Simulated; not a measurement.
## Strength of the O–In bond: C2H7InO2 → CH4InO + CH3O

Species: C2H7InO2 `C[O][InH][O]C`, singlet; CH4InO `C[O][InH]`, doublet; CH3O `C[O]`, doublet. 

Shapes, held fixed at every level: PBE0-D4/def2-TZVP. Flexible molecules stand in one conformer, not always the lowest. Programs: an electronic-structure code. The zero-point and thermal change to 298 K, harmonic and unscaled (PBE0-D4/def2-TZVP), is -16.3 kJ/mol.

| level | kind | ΔH(298 K) (kJ/mol) | less CCSD(T)/def2-TZVPP |
| --- | --- | --- | --- |
| HF/def2-TZVPP | Hartree–Fock | +173.2 | -139.2 |
| PBE-D4/def2-TZVPP | GGA | +288.8 | -23.6 |
| BHLYP-D4/def2-TZVPP | global hybrid | +273.7 | -38.7 |
| PBE0-D4/def2-TZVPP | global hybrid | +286.5 | -25.9 |
| r2SCAN0-D4/def2-TZVPP | global hybrid | +274.9 | -37.5 |
| CCSD/def2-SVP | coupled cluster or CI | +287.8 | -24.6 |
| CCSD/def2-TZVPP | coupled cluster or CI | +300.2 | -12.2 |
| CCSD(T)/def2-TZVPP | coupled cluster or CI | +312.4 | 0.0 |

The highest level, CCSD(T)/def2-TZVPP, gives ΔH(298 K) = +312.4 kJ/mol; the levels span +173.2 to +312.4. The column of differences is taken from that level and isn't an error. Hartree–Fock misses the correlation of the pair that is broken and comes out low. No measured value is set beside it here. Open shells run unrestricted. For atoms past krypton def2 sets carry core potentials with scalar relativity. Outer-core shells of In are correlated in most correlated rows, in sets that cover them unevenly. CCSD(T)/def2-TZVPP lies outside the range of all other levels here, so it shouldn't be taken on trust.

Run times: 21 timed runs behind this (inputs of 5 to 12 atoms) needed 1.2 s to 6.9 min of wall time each (median 5.5 s), on 2 to 4 threads of Arm Neoverse V1 (where recorded). Of these: PBE-D4/def2-TZVPP single point (3 runs), 2.1 to 3.1 s each; CCSD(T)/def2-TZVPP single point (3 runs), 9.5 s to 6.9 min each. Each time covers all that its run computed. Some hosts were shared with other jobs. The program was a development build.
